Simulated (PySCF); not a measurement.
Isomers of C7H6F4.

All values: PBE0/pcSseg-1 (PySCF) at GFN2-xTB geometries, gas phase, one conformer each.

Question: Rank by LUMO energy, lowest first.
A. `[CH2:1]=[CH:2]/[C:3](=[CH:4]/[C:5](=[CH2:6])[F:7])[C:8]([F:9])([F:10])[F:11]` with C1–C2–C3–C4 -157°, C3–C4–C5–C6 159°
B. `FC(F)(F)[C@]12[C@@H]3C[C@@]1(F)C[C@@H]32`
C. `F[C@@H]1C=C(C(F)(F)F)[C@@H]2C[C@H]12`
D. `[CH3:1][C@@H:2]([C:3]#[C:4][CH2:5][F:6])[C:7]([F:8])=[C:9]([F:10])[F:11]` with C1–C2–C7–F8 105°
E. `F[C@@H]1C=CCC=C1C(F)(F)F`

Answer: A (-2.18 eV), C (-1.08 eV), E (-0.82 eV), D (0.04 eV), B (1.44 eV).

Question: Rank by the lowest IAO charge on any atom, lowest value first.
A. `F[C@@H]1C=C(C(F)(F)F)[C@H]2C[C@@H]12`
B. `[CH3:1][C@@H:2]([C:3]#[C:4][CH2:5][F:6])[C:7]([F:8])=[C:9]([F:10])[F:11]` with C1–C2–C7–F8 105°
C. `[CH2:1]=[CH:2]/[C:3](=[CH:4]/[C:5](=[CH2:6])[F:7])[C:8]([F:9])([F:10])[F:11]` with C1–C2–C3–C4 -157°, C3–C4–C5–C6 159°
D. `[CH3:1][C:2]#[C:3][C@:4]([CH3:5])([F:6])[C:7]([F:8])=[C:9]([F:10])[F:11]` with C3–C4–C7–F8 -70°
E. `C1[C@]2(F)[C@]3([C@H]([C@H]31)C2)C(F)(F)F`

Answer: D (-0.439 e), B (-0.409 e), C (-0.355 e), A (-0.324 e), E (-0.287 e).

Question: Rank by dipole moment, lowest first.
A. `[CH2:1]=[CH:2]/[C:3](=[CH:4]/[C:5](=[CH2:6])[F:7])[C:8]([F:9])([F:10])[F:11]` with C1–C2–C3–C4 -157°, C3–C4–C5–C6 159°
B. `FC(F)(F)[C@@]12[C@]3(F)C[C@H]2[C@H]1C3`
C. `F[C@@H]1C=CCC=C1C(F)(F)F`
D. `F[C@@H]1C=C(C(F)(F)F)[C@H]2C[C@@H]12`
E. `[CH3:1][C:2]#[C:3][C@:4]([CH3:5])([F:6])[C:7]([F:8])=[C:9]([F:10])[F:11]` with C3–C4–C7–F8 -70°
F. `[CH3:1][C:2]#[C:3][CH2:4][C@@H:5]([F:6])[C:7]([F:8])=[C:9]([F:10])[F:11]` with C3–C4–C5–F6 -178°, C4–C5–C7–F8 113°

Answer: F (2.34 D), D (2.56 D), E (2.78 D), B (3.33 D), A (3.53 D), C (4.34 D).

All values together:

```
                                  SMILES  μ (D)  HOMO (eV)  LUMO (eV)  lowest IAO charge (e)  highest IAO charge (e)  lowest Hirshfeld charge (e)  highest Hirshfeld charge (e)
                C[C@@H](C#CCF)C(F)=C(F)F   1.20      -7.43       0.04             -0.409 (C)              +0.503 (C)                   -0.122 (F)                    +0.145 (C)
                CC#C[C@](C)(F)C(F)=C(F)F   2.78      -7.39       0.02             -0.439 (C)              +0.515 (C)                   -0.127 (C)                    +0.146 (C)
                CC#CC[C@@H](F)C(F)=C(F)F   2.34      -7.46       0.07             -0.437 (C)              +0.520 (C)                   -0.114 (F)                    +0.152 (C)
                C=C/C(=C/C(=C)F)C(F)(F)F   3.53      -7.03      -2.18             -0.355 (C)              +0.799 (C)                   -0.111 (C)                    +0.260 (C)
FC(F)(F)[C@]12[C@@H]3C[C@@]1(F)C[C@@H]32   3.33      -8.16       1.44             -0.287 (F)              +0.806 (C)                   -0.102 (F)                    +0.256 (C)
    F[C@@H]1C=C(C(F)(F)F)[C@H]2C[C@@H]12   2.56      -7.98      -1.03             -0.324 (F)              +0.806 (C)                   -0.121 (F)                    +0.259 (C)
                F[C@@H]1C=CCC=C1C(F)(F)F   4.34      -8.07      -0.82             -0.330 (F)              +0.803 (C)                   -0.127 (F)                    +0.255 (C)
    F[C@@H]1C=C(C(F)(F)F)[C@@H]2C[C@H]12   2.27      -7.79      -1.08             -0.325 (F)              +0.806 (C)                   -0.120 (F)                    +0.259 (C)
```

Conformers: `[CH3:1][C@@H:2]([C:3]#[C:4][CH2:5][F:6])[C:7]([F:8])=[C:9]([F:10])[F:11]` with C1–C2–C7–F8 105°; `[CH3:1][C:2]#[C:3][C@:4]([CH3:5])([F:6])[C:7]([F:8])=[C:9]([F:10])[F:11]` with C3–C4–C7–F8 -70°; `[CH3:1][C:2]#[C:3][CH2:4][C@@H:5]([F:6])[C:7]([F:8])=[C:9]([F:10])[F:11]` with C3–C4–C5–F6 -178°, C4–C5–C7–F8 113°; `[CH2:1]=[CH:2]/[C:3](=[CH:4]/[C:5](=[CH2:6])[F:7])[C:8]([F:9])([F:10])[F:11]` with C1–C2–C3–C4 -157°, C3–C4–C5–C6 159°.

Run times: 8 timed runs behind this (PBE0/pcSseg-1 NMR shielding; inputs of 17 atoms) took 31 s to 2.2 min of wall time each (median 42 s), on one thread of Intel Xeon Platinum 8488C (where recorded). Some hosts were shared with other jobs.
